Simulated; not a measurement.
Reactions of `C[SiH]([SiH3])[S][AlH2]`.

Computed with an electronic-structure code on PBE0-D4/def2-TZVP structures; ΔE is electronic, products minus reactants. CCSD(T)/CBS adds triple-zeta CCSD(T) − MP2 to the extrapolated MP2 energy (def2 sets, frozen cores). This one scheme is used for every species, atoms too. DFT in def2-TZVPP. Open shells (•) are unrestricted, without spin–orbit coupling. Spin–orbit coupling would lower the free atoms: a little for Al, C, S, Si. Elements past krypton have def2 core potentials. Bonds to I, Se are less sure, by a few kJ/mol each and by 10 to 20 or more in all where they break to atoms, as the def2 sets lack core-valence functions. Scalar relativity is left out up to krypton. One conformer a species, not always the lowest. Close contacts that the SMILES don't draw, and that count in the energies: H···Al 1.96 Å in `C[SiH]([SiH3])[S][AlH2]`; H···Al 1.98 Å in `[CH3][AlH][SiH2]S[SiH3]`; S···Al 2.52 Å in `[AlH2][SiH2]CS[SiH3]`; Al···S 2.52 Å in `C[SiH](S)[SiH2][AlH2]`.

```
                                                                     reaction  ωB97M-V (kJ/mol)  ωB97X-V (kJ/mol)  CCSD(T)/CBS(def2) (kJ/mol)
                     `C[SiH]([SiH3])[S][AlH2]` → Al• + C• + 9 H• + S• + 2 Si•              4426              4451                        4423
        `C[SiH]([SiH3])[S][AlH2]` + CH₃OH → `CO[SiH](C)[SiH3]` + `[AlH2][SH]`               -19               -21                         -16
                     `C[SiH]([SiH3])[S][AlH2]` → `[AlH2][S][SiH3]` + `C[SiH]`               238               255                         246
                        `C[SiH]([SiH3])[S][AlH2]` → `[CH3][AlH][SiH2]S[SiH3]`                50                53                          52
                      `C[SiH]([SiH3])[S][AlH2]` → `[SiH3][CH2][AlH][S][SiH3]`                -8                -3                          -5
                           `C[SiH]([SiH3])[S][AlH2]` → `[AlH2][SiH2]CS[SiH3]`               157               155                         158
      `C[SiH]([SiH3])[S][AlH2]` + H₂Se → `C[SiH]([SiH3])[SeH]` + `[AlH2][SH]`                 6                 4                           3
`C[SiH]([SiH3])[S][AlH2]` + `[SiH3]I` → `C[SiH]([SiH3])I` + `[AlH2][S][SiH3]`                -1                -2                          -2
       `C[SiH]([SiH3])[S][AlH2]` + `C=N` → `C=N[SiH](C)[SiH3]` + `[AlH2][SH]`                35                34                          38
                          `C[SiH]([SiH3])[S][AlH2]` → `C[SiH](S)[SiH2][AlH2]`                74                73                          76
```

Largest T1 diagnostic: 0.018, for Al•.

Wall-clock times of runs on species here (3 to 15 atoms): PBE0-D4/def2-TZVPP single point (16 runs), 0.56 to 7.5 s each on 2 to 4 threads, plus one NVIDIA H100 GPU for one of the runs; wB97X-V/def2-TZVPP single point (16 runs), 1.3 to 18 s each on 2 to 4 threads, plus one NVIDIA H100 GPU for one of the runs; PBE0-D4/def2-TZVP relaxation (16 runs), 3.7 to 65 s each on 2 to 4 threads, plus one NVIDIA H100 GPU for one of the runs; CCSD(T)/def2-TZVPP single point (16 runs), 1.4 s to 22 min each on 2 to 4 threads, plus one NVIDIA H100 GPU for one of the runs. They ran on various AMD EPYC, Arm Neoverse and Intel Xeon processors (where recorded). Some hosts and some GPUs were shared with other jobs. The program was a development build.
